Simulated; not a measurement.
Reactions of C₄H₈O, SMILES `C=C(C)OC`.

Gas-phase electronic energies from the program, PBE0-D4/def2-TZVP geometries. CBS: MP2 limit from def2 TZ/QZ plus the TZ coupled-cluster correction, frozen cores. This one scheme is used for every species. For Br outer-core shells are correlated without core-valence functions, which leaves a few kJ/mol of doubt a bond. Scalar relativity is left out up to krypton. Each species was taken in one conformer, which may not be the lowest.

Task: Order these by ΔE at CCSD(T)/CBS, lowest first. (An estimate is asked.)
A. `C=C(C)OC` + `CCCCl` → `CCC(C)Cl` + `C=COC`
B. `C=C(C)OC` → `CC(C)C=O`
C. `C=C(C)OC` + H₂O → `C=C(C)O` + CH₃OH
D. `C=C(C)OC` + HBr → `C=C(Br)OC` + CH₄
E. `C=C(C)OC` → `C=C(C)CO`

Result: B (-14.8 kcal/mol), E (-3.7 kcal/mol), A (+1.8 kcal/mol), C (+4.8 kcal/mol), D (+7.8 kcal/mol).

Largest T1 diagnostic: 0.012, for `CC(C)C=O`.

Wall times of runs on species here: PBE0-D4/def2-TZVP vibrational analysis (10 runs), 0.8 s to 3.3 min each. They ran on 2 to 4 threads of various AMD EPYC, Arm Neoverse and Intel Xeon processors (where recorded). Some shared hosts; development build.
